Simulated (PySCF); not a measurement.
Choosing a molecule for a target property.

Species are written as SMILES; each is one conformer at its optimised geometry, gas phase (atoms past krypton carry core potentials, spin–orbit coupling is left out). Electronic properties by PySCF.

The conformers computed, where there is a choice (atom-mapped SMILES and torsion angles):
- `[CH3:1][C:2]#[C:3][C:4](=[O:5])[O:6][CH3:7]`: C3–C4–O6–C7 180°
- `[CH2:1]=[CH:2][C:3](=[CH2:4])[O:5][CH:6]=[O:7]`: C1–C2–C3–C4 180°, C2–C3–O5–C6 -176°, C3–O5–C6–O7 0°
- `[OH:1][C:2]([C:3]([F:4])([F:5])[F:6])([C:7]([F:8])([F:9])[F:10])[C:11]([F:12])([F:13])[F:14]`: O1–C2–C3–F4 -167°, O1–C2–C7–F8 -162°, O1–C2–C11–F12 -166°, H–O1–C2–C3 -68°

The conformers of `F[C@H]1COCCO1` aren't listed.

Problem. Wanted: static isotropic polarisability between 60 au and 68 au (wB97X-D/def2-SVPD) and HOMO energy below -9.3 eV (wB97X-D/def2-SVPD), at PBE0-D3(BJ)/def2-SVP geometries. Which candidate meets both?
A. `CC[O][Zr]([F])([F])[F]`
B. `F[C@H]1COCCO1`
C. `[OH][Zr]([F])([F])[F]`
D. `[GeH3][c]1ccccc1`
E. `CC#CC(=O)OC`
F. `[As]12[As]3[As]1[As]23`
G. `O(C=O)C(=C)C=C`

Solution. A. Computed values:
| species | static isotropic polarisability | HOMO energy |
| --- | --- | --- |
| [OH][Zr]([F])([F])[F] | 39.6 au | -12.38 eV |
| F[C@H]1COCCO1 | 54.8 au | -9.43 eV |
| CC[O][Zr]([F])([F])[F] | 65.3 au | -10.92 eV |
| CC#CC(=O)OC | 69.9 au | -9.76 eV |
| O(C=O)C(=C)C=C | 71.6 au | -8.81 eV |
| [GeH3][c]1ccccc1 | 99.9 au | -9.12 eV |
| [As]12[As]3[As]1[As]23 | 115.9 au | -8.63 eV |

Problem. Wanted: HOMO–LUMO gap above 11.8 eV (wB97X-D/def2-SVPD) and vertical ionisation energy above 12 eV (ΔSCF wB97X-D/def2-SVPD), at PBE0-D3(BJ)/def2-SVP geometries. Which candidate meets both?
A. `[CH3][Sb]([CH3])[SiH3]`
B. `CC#CC(=O)OC`
C. `F[C@H]1COCCO1`
D. `[GeH3][c]1ccccc1`
E. `[OH][Zr]([F])([F])[F]`
F. `[As]12[As]3[As]1[As]23`
G. `CC[O][Zr]([F])([F])[F]`

Solution. E. Computed values:
```
               species  HOMO–LUMO gap  vertical ionisation energy
[As]12[As]3[As]1[As]23        9.23 eV                     8.82 eV
[CH3][Sb]([CH3])[SiH3]        9.58 eV                     8.48 eV
      [GeH3][c]1ccccc1       10.20 eV                     9.17 eV
           CC#CC(=O)OC       10.47 eV                    10.10 eV
         F[C@H]1COCCO1       11.69 eV                     9.76 eV
CC[O][Zr]([F])([F])[F]       11.98 eV                    11.18 eV
 [OH][Zr]([F])([F])[F]       13.24 eV                    13.01 eV
```

Problem. Wanted: electronic spatial extent ⟨r²⟩ about the centre of nuclear charge between 1100 bohr² and 1260 bohr² (wB97X-D/def2-SVPD) and lowest singlet excitation below 5.2 eV (TDDFT wB97X-D/def2-SVPD), at PBE0-D3(BJ)/def2-SVP geometries. Which candidate meets both?
A. `OC(C(F)(F)F)(C(F)(F)F)C(F)(F)F`
B. `[GeH3][c]1ccccc1`
C. `[As]12[As]3[As]1[As]23`
D. `CC#CC(=O)OC`
E. `C=CC(=C)OC=O`

Solution. C. Computed values:
```
                       species  electronic spatial extent ⟨r²⟩ about the centre of nuclear charge  lowest singlet excitation
                  C=CC(=C)OC=O                                                          809 bohr²                    5.64 eV
                   CC#CC(=O)OC                                                         1069 bohr²                    4.98 eV
        [As]12[As]3[As]1[As]23                                                         1203 bohr²                    4.50 eV
              [GeH3][c]1ccccc1                                                         1314 bohr²                    5.40 eV
OC(C(F)(F)F)(C(F)(F)F)C(F)(F)F                                                         1947 bohr²                    8.80 eV
```

Problem. Wanted: dipole moment between 2.2 D and 2.8 D (wB97X-D/def2-SVPD) and smallest rotational constant above 0.9 GHz (PBE0-D3(BJ)/def2-SVP), at PBE0-D3(BJ)/def2-SVP geometries. Which candidate meets both?
A. `c1cc[c](cc1)[GeH3]`
B. `C=CC(=C)OC=O`
C. `FC(F)(C(O)(C(F)(F)F)C(F)(F)F)F`
D. `CC#CC(=O)OC`
E. `CC[O][Zr]([F])([F])[F]`

Solution. D. Computed values:
```csv
species,dipole moment,smallest rotational constant
c1cc[c](cc1)[GeH3],0.72 D,0.810 GHz
FC(F)(C(O)(C(F)(F)F)C(F)(F)F)F,1.51 D,0.593 GHz
C=CC(=C)OC=O,1.92 D,1.422 GHz
CC#CC(=O)OC,2.42 D,1.077 GHz
CC[O][Zr]([F])([F])[F],3.13 D,0.950 GHz
```

Wall times: TDDFT wB97X-D/def2-SVPD (9 runs, 4 to 15 atoms), 26 s to 3.8 min each; PBE0-D3(BJ)/def2-SVP geometry optimisation (5 runs, 12 to 15 atoms), 43 s to 6.3 min each. They ran on 1 to 2 threads of various Arm Neoverse and Intel Xeon processors (where recorded). The times give a sense of scale, and aren't a controlled comparison. Some hosts were shared with other jobs.
